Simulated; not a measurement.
# Relative stability

The two ends of one reaction step of C2H10BN, closed shell (PBE0-D4/def2-TZVP).

A:

```xyz
14
angstrom
B 0.0281 2.0493 -0.5024
C 0.9160 -1.1440 0.7664
C -0.5347 -1.5830 0.8520
H 1.1647 2.4239 -0.5215
H -0.6301 2.0735 0.4973
H 1.1987 -0.9038 -0.2612
N -0.5440 1.5768 -1.6720
H 1.0980 -0.2525 1.3715
H 1.5917 -1.9262 1.1208
H -0.8183 -1.8266 1.8787
H -1.2067 -0.7946 0.5049
H -0.7209 -2.4696 0.2406
H -1.4928 1.2474 -1.7282
H -0.0501 1.5294 -2.5469
```

B:

B1  (0.381, 1.046, 0.007)
C2  (0.625, -0.341, 0.783)
C3  (-0.613, -1.221, 0.943)
H4  (1.387, 1.709, -0.165)
H5  (-0.534, 1.709, 0.465)
H6  (0.578, 0.142, -2.015)
N7  (-0.125, 0.681, -1.518)
H8  (1.010, -0.094, 1.779)
H9  (1.428, -0.929, 0.313)
H10  (-0.423, -2.122, 1.534)
H11  (-1.422, -0.669, 1.432)
H12  (-1.005, -1.573, -0.021)
H13  (-0.980, 0.134, -1.492)
H14  (-0.306, 1.529, -2.045)
(Å)

Computed with an electronic-structure code (basis: def2-TZVPP); correlated methods freeze the cores. B3LYP uses VWN-RPA correlation.

Task: Which structure is lower at CCSD(T), and by how much? (Judge from chemistry; the value comes from the calculation.)

Result: The calculation gives: A, by 0.419 eV (electronic energy, against the other). By their contacts, A is a complex of BNH₄ ([BH2][NH2]) + C₂H₆ (CC) and B is C₂H₁₀BN ([CH3][CH2][BH2][NH3]).

All methods give the same order:

| method | E(B) − E(A) (eV) |
| --- | --- |
| SPW92 | 0.016 |
| PBE-D4 | 0.345 |
| BLYP-D4 | 0.577 |
| r2SCAN-D4 | 0.393 |
| B97M-V | 0.446 |
| PBE0-D4 | 0.324 |
| B3LYP-D4 | 0.548 |
| r2SCAN0-D4 | 0.368 |
| BHLYP-D4 | 0.552 |
| CAM-B3LYP-D4 | 0.511 |
| wB97X-V | 0.429 |
| wB97M-V | 0.434 |
| B2PLYP | 0.550 |
| PBE-QIDH | 0.326 |
| RPA on PBE | 0.470 |
| HF | 0.874 |
| MP2 | 0.377 |
| CCSD | 0.467 |
| CCSD(T) | 0.419 |

The T1 diagnostic stays at or below 0.011.

Labels in which every atom is bracketed show which atoms are joined, not bond orders.

For scale, one of the runs: CCSD(T)/def2-TZVPP, 264 basis functions, launched by `dft run in.yaml --threads 4 --pin off --events-out ev --progress --plain --max-ram 9574MiB`. The run took 6.4 min on 4 CPU threads of an AMD EPYC (shared host), with 6.8 GiB of host memory at its peak.
